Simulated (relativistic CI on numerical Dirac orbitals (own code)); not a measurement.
**Db73+: sensitivity of the levels to the model**

Base calculation: Dirac-Coulomb-Breit CI, KLI orbitals optimised for each configuration, QED by a radiative potential, unscaled Slater integrals.

Configurations in the expansion (outside the closed core [Ar] 3d10): 4s2.4p2, 4s2.4p.4d, 4s.4p3, 4s2.4d2, 4s2.4p.4f, 4p4, 4s.4p2.4d, 4s2.4f2, 4s.4p2.4f, 4p2.4d2, 4s2.4d.4f, 4s.4p.4d2, 4p3.4d, 4p2.4f2, 4s.4p.4d.4f, 4p3.4f. Levels of other configurations are missing.

Variants: (1) QED terms removed. Shifts of the energy above 4s2.4p2 3P_0, in eV, for the lowest level and the first level of each name with at least 55 % of one term (blank where a level changes its place among those of its configuration and J or its character, or is not in the variant):

```tsv
Level	Base	Δ(1)
4s2.4p2 3P_0	0.00	0.00
4s2.4p2 3P_1	645.88	+0.06
4s2.4p2 1D_2	652.54	+0.06
4s2.4p.4d 3F°_2	913.01	+1.53
4s2.4p2 3P_2	1303.61	+0.17
4s2.4p2 1S_0	1319.31	+0.15
4s2.4p.4f 3G_3	1336.95	+1.60
4s.4p3 3D°_3	1487.36	+5.04
4s.4p3 3P°_0	1496.49	+4.91
4s.4p3 1D°_2	1511.38	+4.88
4s2.4p.4d 3P°_0	1590.69	+1.79
4s2.4p.4d 3F°_4	1692.69	+1.36
4p4 3P_2	1699.39	+9.48
4s2.4p.4d 3D°_3	1721.52	+1.41
```

At this charge energies of transitions that change n are usually good to better than 1 %, and those within a shell (Δn = 0) to a few per cent.

Ionisation energy from the two ground configurations alone: base 6278.05 eV; QED terms removed 6279.33 eV. The NIST ASD value (theoretical) is 6280 eV.

LS names give the leading component of a level, which can be under half, so a name can repeat, a term be missing and a line seem to break the LS rules.

Time and hardware: of two timed runs behind this, the shorter took 0.97 s of wall time and the longer 1.4 s, on one thread (processor not recorded).
